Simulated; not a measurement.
One geometry of (LiOMe)2 ring (C₂H₆Li₂O₂), several levels of theory.

```yaml
crystal:
  periodic: [false, false, false]
  atoms:
    - {symbol: Li, position_ang: [0.866744, -0.436199, -0.576864]}
    - {symbol: O, position_ang: [-0.200852, -1.211688, 0.609904]}
    - {symbol: C, position_ang: [-0.402415, -2.430571, 1.222076]}
    - {symbol: Li, position_ang: [-0.866427, 0.436523, 0.577631]}
    - {symbol: O, position_ang: [0.201085, 1.211974, -0.609252]}
    - {symbol: C, position_ang: [0.402352, 2.430501, -1.222231]}
    - {symbol: H, position_ang: [-0.134707, -2.428890, 2.305253]}
    - {symbol: H, position_ang: [0.197571, -3.253915, 0.769203]}
    - {symbol: H, position_ang: [-1.461695, -2.776985, 1.175071]}
    - {symbol: H, position_ang: [0.133736, 2.428285, -2.305188]}
    - {symbol: H, position_ang: [1.461732, 2.776761, -1.176296]}
    - {symbol: H, position_ang: [-0.197113, 3.254193, -0.769308]}
basis:
  gaussian: {orbitals: def2-TZVP, initial_orbitals: start.molden}
hamiltonian: {xc: {name: wB97M-V}}
scf: {omitted_lower_state_checks: [starts]}
output: {orbitals: {seedname: orbitals}}
```

The file start.molden holds the orbitals of an earlier run on this structure, at another level or in another basis.

```sh
$ dft run in.yaml --threads 4 --pin off --events-out ev --progress --plain --max-ram 3916MiB
```

It prints (some lines left out):

```
Functional definition: wB97M-V
1184 factors; their error is unknown
374 factors; integrals over basis functions are off by at most 1.7e-5 eV
mean field evaluation 1: about -6678.1386 eV, gradient 1.0e1 eV
mean field evaluation 2: about -6678.2018 eV, gradient 7.7e-2 eV
mean field evaluation 4: about -6678.1995 eV, gradient 1.7e-4 eV
mean field -6678.19947297 eV, -245.4193039854 hartree, gradient 1.0e-5 eV, S^2 0.000000; 0 other end points of the search recorded, 0 dependent functions left out
reference -6678.19954041 eV, -245.4193064638 hartree; 20, 20 occupied and 168, 168 virtual orbitals, 1184 factors
Total energy: -6678.19954041 eV, -245.4193064638 hartree
Checks for a lower state left out: starts
```

It took 6.5 s on 4 threads of Arm Neoverse V1 on a shared host.

First input, but with `correlation: {method: ccsd_t}` and without the key `hamiltonian` (abridged; 59 s):

```
Functional definition: HF
mean field -6641.30045725 eV, -244.0632901689 hartree, gradient 2.9e-6 eV, S^2 0.000000
4 core orbitals not correlated: weight in the atoms' cores, before any rotation towards them, 1.000 or more for the frozen orbitals, at most 0.000 for the correlated occupied ones
second order -24.83646241 eV of doubles, -0.00000000 eV of singles
cycle   1  -25.21711316 eV  change   -3.8e-1 eV  update   1.0e-1
cycle   2  -25.78334710 eV  change   -5.7e-1 eV  update   3.0e-2
cycle   3  -25.92979483 eV  change   -1.5e-1 eV  update   1.6e-2
cycle   4  -25.91910446 eV  change    1.1e-2 eV  update   4.0e-3
cycle   5  -25.91759728 eV  change    1.5e-3 eV  update   2.0e-3
cycle   6  -25.91838139 eV  change   -7.8e-4 eV  update   6.7e-4
cycle   7  -25.91818218 eV  change    2.0e-4 eV  update   2.8e-4
cycle   8  -25.91805546 eV  change    1.3e-4 eV  update   7.8e-5
cycle   9  -25.91805263 eV  change    2.8e-6 eV  update   3.0e-5
perturbative correction -0.83400400 eV, -0.0306490817 hartree
Total energy: -6668.05251388 eV, -245.0464101167 hartree
Checks for a lower state left out: starts
```

The first input with `hamiltonian: {xc: pbe}`, `correlation: {method: rpa}` and without the key `output` (abridged; 3.4 s):

```
Functional definition: PBE
mean field -6672.48544993 eV, -245.2093175119 hartree, gradient 1.1e-6 eV, S^2 0.000000
4 core orbitals not correlated: weight in the atoms' cores, before any rotation towards them, 1.000 or more for the frozen orbitals, at most 0.000 for the correlated occupied ones
Total energy: -6680.28547829 eV, -245.4959632670 hartree
Checks for a lower state left out: starts
```

First input, but with `hamiltonian: {xc: {name: r2SCAN0}, dispersion: d4}` (abridged; 3 s):

```
Functional definition: r2SCAN0
mean field -6676.59467934 eV, -245.3603289073 hartree, gradient 8.0e-6 eV, S^2 0.000000
Total energy: -6676.64454722 eV, -245.3621615181 hartree
Checks for a lower state left out: starts
```

The first input with `hamiltonian: {xc: pbe, dispersion: d4}` (abridged; 1.4 s):

```
Functional definition: PBE
mean field -6672.48552536 eV, -245.2093202838 hartree, gradient 1.5e-5 eV, S^2 0.000000
Total energy: -6672.65329470 eV, -245.2154856935 hartree
Checks for a lower state left out: starts
```

First input, but with `hamiltonian: {xc: {name: revPBE}, dispersion: d4}` (abridged; 1.4 s):

```
Functional definition: revPBE
mean field -6678.99573307 eV, -245.4485660045 hartree, gradient 1.7e-5 eV, S^2 0.000000
Total energy: -6679.57043590 eV, -245.4696859437 hartree
Checks for a lower state left out: starts
```

First input, but with `hamiltonian: {xc: {name: BLYP}, dispersion: d4}` (abridged; 1.6 s):

```
Functional definition: BLYP
mean field -6679.36880281 eV, -245.4622760646 hartree, gradient 1.1e-5 eV, S^2 0.000000
Total energy: -6679.74304677 eV, -245.4760292765 hartree
Checks for a lower state left out: starts
```

Geometry: r2SCAN-D4/def2-SVP.

Correlated methods freeze 4 core orbitals; core or outer-core shells of Li are correlated, in sets that lack core-valence functions.
